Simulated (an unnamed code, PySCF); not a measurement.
Reaction R1 + R2 → P1, each structure at its B3LYP-D3(BJ)/def2-SVP stationary point, reached from a drawn start; harmonic modes at that level show minima.
R1: F6OSi2 (SMILES F[Si](F)(F)O[Si](F)(F)F), charge 0, multiplicity 1.
P1, F7OSi2 (SMILES F[Si](F)(F)O[Si](F)(F)F.[F]) (charge 0, multiplicity 2):
```xyz
10

F      2.088    -0.414    -1.113
Si     1.191     0.014     0.128
F      1.829    -0.544     1.473
F      1.106     1.615     0.200
O     -0.309    -0.578    -0.052
Si    -1.920    -0.503    -0.225
F     -2.296     0.338    -1.525
F     -2.580     0.196     1.046
F     -2.506    -1.976    -0.371
F      3.398     1.852     0.441
```
R2: F atom, charge 0, multiplicity 2.

| level | reaction energy (kJ/mol) | cost |
|---|---|---|
| HF/aug-cc-pV(D+d)Z | 9.2 | - |
| HF/aug-cc-pV(Q+d)Z | 13.2 | - |
| SVWN5/def2-TZVPPD | -32.6 | ×0.7 |
| PBE/def2-TZVPPD | -11.3 | ×1 |
| r2SCAN/def2-TZVPPD | -9.0 | ×2 |
| B3LYP/def2-TZVPPD | 0.7 | ×3 |
| PBE0/def2-TZVPPD | 1.1 | ×3 |
| M06-2X/def2-TZVPPD | -3.9 | - |
| wB97X-V/def2-TZVPPD | -1.5 | ×7 |
| MP2/aug-cc-pV(T+d)Z | 2.7 | ×2 |
| MP2/aug-cc-pV(Q+d)Z | 3.7 | ×8 |
| SCS-MP2/aug-cc-pV(D+d)Z | 3.0 | - |
| SCS-MP2/aug-cc-pV(T+d)Z | 4.4 | - |
| SCS-MP2/aug-cc-pV(Q+d)Z | 5.5 | - |

P less R. No zero-point or thermal terms; singlets are restricted closed shells; open shells are unrestricted; no spin–orbit coupling. One arrangement of each flexible species, with no search for the lowest. No counterpoise correction.

Frozen-core correlation throughout.

Run with the unnamed code (Gaussian basis) for Hartree–Fock, density functionals and correlated methods; PySCF for M06-2X. Each number belongs to the level named beside it.

Costs are rough ratios of core time to PBE/def2-TZVPPD (about 70 s over the structures, on one shared machine); a dash marks a level with no comparable run of its own.

The unnamed code is a quantum-chemistry and plane-wave program.
